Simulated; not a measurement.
All-electron atom: Po XXXII in [Kr] 4d10 4f7. Method: non-relativistic Kohn-Sham, TPSS, spin-polarised, spherical densities, point nucleus; open shells are filled with parallel spins first (spin-orbit coupling, left out, can overturn this in heavy ions); meta-GGA in the generalised Kohn-Sham scheme; relativity is left out, which matters for an element this heavy; computed with a radial shooting solver on a logarithmic mesh with Libxc functionals.

Unscreened Slater integrals over Kohn-Sham orbitals (hartree). They are taken over the spin-up orbitals. Empty in this configuration: 5s.

integral     value
F0(4f,4f)   2.4704
F2(4f,4f)   1.3052
F4(4f,4f)  0.85077
F6(4f,4f)  0.62213
F0(4f,4d)   2.3682
F2(4f,4d)   1.1847
F4(4f,4d)  0.76966
G1(4f,4d)   1.2456
G3(4f,4d)  0.84871
G5(4f,4d)  0.62037
F0(4f,4p)   2.3441
F2(4f,4p)   1.1784
G2(4f,4p)  0.93002
G4(4f,4p)  0.68147
F0(4f,4s)   2.3406
G3(4f,4s)  0.77475
F0(4f,5s)   1.5135
G3(4f,5s)  0.14088
F0(4d,4d)   2.3130
F2(4d,4d)   1.1867
F4(4d,4d)  0.80569
F0(4d,4p)   2.2903
F2(4d,4p)   1.1817
G1(4d,4p)   1.4554
G3(4d,4p)  0.93463
F0(4d,4s)   2.2858
G2(4d,4s)   1.1175
F0(4d,5s)   1.4984
G2(4d,5s)  0.15135
F0(4p,4p)   2.2745
F2(4p,4p)   1.1953
F0(4p,4s)   2.2702
G1(4p,4s)   1.5401
F0(4p,5s)   1.4935
G1(4p,5s)  0.14489
F0(4s,4s)   2.2672
F0(4s,5s)   1.4923
G0(4s,5s)  0.10597
F0(5s,5s)   1.2418

Derived for the open shells (J is the average intra-shell exchange parameter used in DFT+U). 4f: F4/F2 = 0.652, F6/F2 = 0.477, J = (286 F2 + 195 F4 + 250 F6)/6435 = 0.1080 hartree.

The run behind this needed 0.15 s (wall time) on one thread (processor not recorded).
